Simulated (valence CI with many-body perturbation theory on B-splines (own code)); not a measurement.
## Fm¹⁷⁺: E2, M1 decay

Level of theory: relativistic CI+MBPT: five valence electrons over a frozen Dirac-Fock core [Xe] 4f14 5d10, radial functions for each j: 7 s, 7 p, 7 d, 7 f, 4 g, 2 h, with the one-electron correlation potential Σ1, the two-electron term Σ2, the three-electron term Σ3, Breit, model QED; selected CI, second order for the rest, scaled by the run's own slope (own B-spline code, finite nucleus).

No measured levels were compared; by estimate terms of the open shell hold to a few per cent of their energy, and close levels can change places; configurations with another count of f electrons can be misplaced by thousands of cm⁻¹. Among the levels kept, up to 1500 cm⁻¹ of a level comes from second order outside the variational space, and about a tenth of that is noise between levels of different J, which matters for small intervals.

Lines 51 to 100 of 120 in falling wavelength, among levels below 37.285 eV, chosen from the decays that carry over 1 % of a level's rate. Wavelengths and rates use the calculated energies, so an error of 2000 cm⁻¹ moves a line at 4823 Å by 9.6 % and its rate by three times that or more. Electric multipoles are in the length gauge, E1 and E2 with the static RPA response of the core. S is in atomic units (e²a₀⁴ for E2 and M2, e²a₀⁶ for E3), for M1 in squared Bohr magnetons. Weak lines are less certain than strong ones. Lines between different terms over intervals too small for the method are left out, as are lines whose strength nearly cancels. Where a level lies close to another of its J and parity, the split of strength between their lines is uncertain.

Levels are named by their leading jj configuration (3d3/2^4 stands for four electrons in 3d with j = 3/2), which in mixed levels can hold well under half, so a name can repeat and another be missing. Letters in brackets count levels of one name in rising energy.

```tsv
λ vac (Å)	Upper	Lower	Type	A (s⁻¹)	S (a.u.)
4951	(5f5/2 5f7/2 6s^2 6p1/2) J=7/2 [a]	(5f5/2^2 6s^2 6p1/2) J=7/2	M1	1.54e+01	5.54e-01
4823	(5f5/2^2 5f7/2 6s^2) J=3/2 [b]	(5f5/2^2 5f7/2 6s^2) J=3/2 [a]	M1	2.42e+01	4.02e-01
4812	(5f5/2 5f7/2^2 6s^2) J=7/2 [a]	(5f5/2^2 6s^2 6p1/2) J=5/2	M1	1.47e+02	4.87e+00
4795	(5f5/2^2 6s^2 6p1/2) J=9/2	(5f5/2^3 6s^2) J=9/2	E2	4.02e-02	9.09e-01
4795	(5f5/2^2 6s^2 6p1/2) J=9/2	(5f5/2^3 6s^2) J=9/2	M1	1.63e-03	6.68e-05
4668	(5f5/2^2 5f7/2 6s^2) J=3/2 [b]	(5f5/2^2 5f7/2 6s^2) J=5/2 [a]	M1	1.71e+01	2.58e-01
4636	(5f5/2 5f7/2^2 6s^2) J=3/2 [a]	(5f5/2^2 6s^2 6p1/2) J=5/2	M1	1.22e+01	1.81e-01
4510	(5f5/2 5f7/2 6s^2 6p1/2) J=7/2 [a]	(5f5/2^2 5f7/2 6s^2) J=5/2 [a]	M1	1.56e+01	4.24e-01
4462	(5f5/2 5f7/2^2 6s^2) J=9/2 [a]	(5f5/2^2 5f7/2 6s^2) J=7/2 [a]	M1	9.68e+01	3.19e+00
4386	(5f5/2 5f7/2 6s^2 6p1/2) J=11/2	(5f5/2^2 5f7/2 6s^2) J=9/2	M1	1.40e+01	5.24e-01
4353	(5f5/2 5f7/2 6s^2 6p1/2) J=5/2 [a]	(5f5/2^2 6s^2 6p1/2) J=7/2	M1	3.27e+00	5.99e-02
4322	(5f5/2 5f7/2 6s^2 6p1/2) J=9/2 [b]	(5f5/2^2 5f7/2 6s^2) J=9/2	M1	7.91e+01	2.37e+00
4274	(5f5/2 5f7/2^2 6s^2) J=7/2 [a]	(5f5/2^2 5f7/2 6s^2) J=7/2 [a]	M1	7.05e+01	1.63e+00
4255	(5f5/2^2 5f7/2 6s^2) J=11/2 [b]	(5f5/2^2 6s^2 6p1/2) J=9/2	M1	1.24e+02	4.26e+00
4122	(5f5/2 5f7/2 6s^2 6p1/2) J=5/2 [a]	(5f5/2^2 5f7/2 6s^2) J=3/2 [a]	M1	5.36e+00	8.35e-02
4096	(5f5/2^2 5f7/2 6s^2) J=11/2 [b]	(5f5/2^2 5f7/2 6s^2) J=11/2 [a]	M1	7.96e+00	2.43e-01
4008	(5f5/2 5f7/2 6s^2 6p1/2) J=5/2 [a]	(5f5/2^2 5f7/2 6s^2) J=5/2 [a]	M1	7.86e+00	1.13e-01
4000	(5f5/2^2 5f7/2 6s^2) J=5/2 [b]	(5f5/2^3 6s^2) J=5/2	M1	9.50e+01	1.35e+00
3922	(5f5/2^2 6s^2 6p1/2) J=5/2	(5f5/2^3 6s^2) J=3/2	M1	7.22e+01	9.69e-01
3826	(5f5/2 5f7/2 6s^2 6p1/2) J=7/2 [b]	(5f5/2^2 6s^2 6p1/2) J=5/2	M1	4.50e+01	7.48e-01
3690	(5f5/2 5f7/2^2 6s^2) J=7/2 [a]	(5f5/2^2 5f7/2 6s^2) J=5/2 [a]	M1	7.58e+01	1.13e+00
3677	(5f5/2 5f7/2^2 6s^2) J=3/2 [a]	(5f5/2^2 5f7/2 6s^2) J=3/2 [a]	M1	3.58e+02	2.64e+00
3586	(5f5/2 5f7/2^2 6s^2) J=3/2 [a]	(5f5/2^2 5f7/2 6s^2) J=5/2 [a]	M1	3.20e+01	2.19e-01
3581	(5f5/2 5f7/2^2 6s^2) J=15/2	(5f5/2^2 5f7/2 6s^2) J=13/2	M1	1.44e+02	3.92e+00
3533	(5f5/2 5f7/2 6s^2 6p1/2) J=9/2 [a]	(5f5/2^2 6s^2 6p1/2) J=9/2	M1	3.39e+01	5.54e-01
3506	(5f5/2 5f7/2^2 6s^2) J=9/2 [a]	(5f5/2^2 5f7/2 6s^2) J=9/2	M1	1.80e+02	2.87e+00
3494	(5f5/2^2 6s^2 6p1/2) J=1/2	(5f5/2^2 5f7/2 6s^2) J=3/2 [a]	M1	1.92e+01	6.06e-02
3478	(5f5/2 5f7/2 6s^2 6p1/2) J=7/2 [b]	(5f5/2^2 5f7/2 6s^2) J=7/2 [a]	M1	2.29e+01	2.86e-01
3456	(5f5/2 5f7/2 6s^2 6p1/2) J=9/2 [c]	(5f5/2^2 6s^2 6p1/2) J=7/2	M1	1.40e+02	2.14e+00
3422	(5f5/2 5f7/2 6s^2 6p1/2) J=9/2 [a]	(5f5/2^2 5f7/2 6s^2) J=11/2 [a]	M1	4.35e+00	6.47e-02
3404	(5f5/2^2 6s^2 6p1/2) J=3/2	(5f5/2^3 6s^2) J=3/2	M1	4.73e+00	2.77e-02
3402	(5f5/2 5f7/2^2 6s^2) J=11/2 [a]	(5f5/2^2 5f7/2 6s^2) J=13/2	M1	2.58e+01	4.52e-01
3389	(5f5/2 5f7/2^2 6s^2) J=7/2 [a]	(5f5/2^2 5f7/2 6s^2) J=9/2	M1	4.54e+00	5.24e-02
3323	(5f5/2 5f7/2^2 6s^2) J=5/2 [a]	(5f5/2^2 5f7/2 6s^2) J=7/2 [a]	M1	1.28e+02	1.05e+00
3315	(5f5/2^2 5f7/2 6s^2) J=3/2 [b]	(5f5/2^3 6s^2) J=5/2	M1	3.98e+01	2.15e-01
3299	(5f5/2^2 5f7/2 6s^2) J=9/2	(5f5/2^3 6s^2) J=9/2	M1	1.91e+02	2.54e+00
3281	(5f5/2 5f7/2 6s^2 6p1/2) J=7/2 [b]	(5f5/2^2 6s^2 6p1/2) J=7/2	M1	4.71e+01	4.93e-01
3256	(5f5/2 5f7/2^2 6s^2) J=13/2 [a]	(5f5/2^2 5f7/2 6s^2) J=11/2 [a]	M1	3.86e+02	6.92e+00
3234	(5f5/2 5f7/2 6s^2 6p1/2) J=7/2 [a]	(5f5/2^3 6s^2) J=5/2	M1	5.92e+01	5.94e-01
3107	(5f5/2 5f7/2^2 6s^2) J=11/2 [a]	(5f5/2^2 5f7/2 6s^2) J=9/2	M1	1.35e+02	1.81e+00
3100	(5f5/2 5f7/2 6s^2 6p1/2) J=11/2	(5f5/2^2 6s^2 6p1/2) J=9/2	M1	3.80e+02	5.03e+00
3082	(5f5/2 5f7/2 6s^2 6p1/2) J=7/2 [b]	(5f5/2^2 5f7/2 6s^2) J=5/2 [a]	M1	2.46e+02	2.14e+00
3068	(5f5/2 5f7/2 6s^2 6p1/2) J=9/2 [b]	(5f5/2^2 6s^2 6p1/2) J=9/2	M1	4.05e+01	4.33e-01
3015	(5f5/2 5f7/2 6s^2 6p1/2) J=11/2	(5f5/2^2 5f7/2 6s^2) J=11/2 [a]	M1	1.12e+01	1.36e-01
3001	(5f5/2 5f7/2 6s^2 6p1/2) J=9/2 [c]	(5f5/2^2 5f7/2 6s^2) J=9/2	M1	5.53e+00	5.54e-02
2984	(5f5/2 5f7/2 6s^2 6p1/2) J=9/2 [b]	(5f5/2^2 5f7/2 6s^2) J=11/2 [a]	M1	8.43e+00	8.30e-02
2968	(5f5/2 5f7/2 6s^2 6p1/2) J=5/2 [a]	(5f5/2^3 6s^2) J=5/2	M1	4.68e+01	2.72e-01
2937	(5f5/2 5f7/2 6s^2 6p1/2) J=7/2 [a]	(5f5/2^2 6s^2 6p1/2) J=9/2	M1	1.44e+01	1.08e-01
2882	(5f5/2^2 6s^2 6p1/2) J=7/2	(5f5/2^3 6s^2) J=9/2	E2	9.28e-01	1.32e+00
2882	(5f5/2^2 6s^2 6p1/2) J=7/2	(5f5/2^3 6s^2) J=9/2	M1	3.49e-01	2.48e-03
```

Timing: the run behind this took 23 min of wall time on one thread of Intel Xeon at 2.3 GHz. The host was shared with other jobs, which can slow a run.
